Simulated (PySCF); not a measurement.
Spin-rotation constants: SMILES C=C(C)C1=CC=C(C)C1, C9H12

Geometry (Å), atoms numbered from 1 in this order:
```xyz
21

C    -2.165   -0.353    1.558
C    -1.828   -0.112    0.289
C    -2.882    0.044   -0.770
C    -0.451    0.012   -0.139
C     0.014    0.254   -1.389
C     1.452    0.299   -1.378
C     1.905    0.088   -0.129
C     3.311    0.046    0.352
C     0.731   -0.115    0.782
H    -1.434   -0.470    2.339
H    -3.195   -0.442    1.857
H    -3.875   -0.063   -0.342
H    -2.752   -0.709   -1.545
H    -2.806    1.025   -1.237
H    -0.573    0.395   -2.279
H     2.054    0.477   -2.252
H     3.478    0.807    1.115
H     3.534   -0.923    0.800
H     4.002    0.218   -0.469
H     0.763   -1.095    1.261
H     0.707    0.636    1.573
```

Method used: GIAO HF/pcSseg-1 magnetisability, rotational g tensor and spin-rotation constants, non-relativistic, gas phase (PySCF). Geometry: GFN2-xTB.

(1) Give the nuclear spin-rotation constants along the inertial axes (H = +C I·J) beside the isotropic shieldings.

Answers

(1) Rotational constants 3.9359, 1.0071, 0.8140 GHz. A star marks the isotopologue with that one atom substituted, in its own axes.
| atom | isotope | Caa (kHz) | Cbb (kHz) | Ccc (kHz) | mean (kHz) | σ (ppm) |
| --- | --- | --- | --- | --- | --- | --- |
| H10 | 1H | -0.103 | 0.009 | -0.094 | -0.062 | 27.0 |
| H11 | 1H | 0.319 | -0.099 | -0.096 | 0.041 | 27.1 |
| H12 | 1H | 0.102 | -0.098 | -0.095 | -0.030 | 30.2 |
| H13 | 1H | -0.401 | -0.062 | -0.018 | -0.160 | 30.0 |
| H14 | 1H | -0.400 | -0.061 | -0.019 | -0.160 | 30.0 |
| H15 | 1H | -0.173 | 0.050 | -0.097 | -0.073 | 25.7 |
| H16 | 1H | -0.043 | 0.015 | -0.097 | -0.042 | 25.9 |
| H17 | 1H | -0.398 | -0.064 | -0.018 | -0.160 | 30.0 |
| H18 | 1H | -0.398 | -0.065 | -0.018 | -0.160 | 30.0 |
| H19 | 1H | -0.119 | -0.041 | -0.091 | -0.084 | 29.8 |
| H20 | 1H | -0.419 | -0.045 | -0.023 | -0.162 | 29.3 |
| H21 | 1H | -0.419 | -0.046 | -0.023 | -0.162 | 29.3 |
| C1 | 13C* | 1.666 | 0.267 | 0.113 | 0.682 | 79.2 |
| C2 | 13C* | 2.062 | 0.359 | 0.087 | 0.836 | 45.8 |
| C3 | 13C* | 0.516 | 0.131 | 0.120 | 0.256 | 171.6 |
| C4 | 13C* | 1.983 | 0.367 | 0.118 | 0.823 | 40.9 |
| C5 | 13C* | 1.754 | 0.356 | 0.115 | 0.742 | 55.4 |
| C6 | 13C* | 1.809 | 0.308 | 0.126 | 0.748 | 59.7 |
| C7 | 13C* | 2.145 | 0.350 | 0.108 | 0.868 | 37.3 |
| C8 | 13C* | 0.473 | 0.143 | 0.105 | 0.240 | 175.3 |
| C9 | 13C* | 0.591 | 0.186 | 0.135 | 0.304 | 152.1 |

For the geometry as given, no vibrational averaging.

The PySCF run behind this (21 atoms in its input) needed 18 s (wall time) on one thread of AMD EPYC 9R45, with a peak memory of 0.97 GiB. The host was shared, so the time is rough.
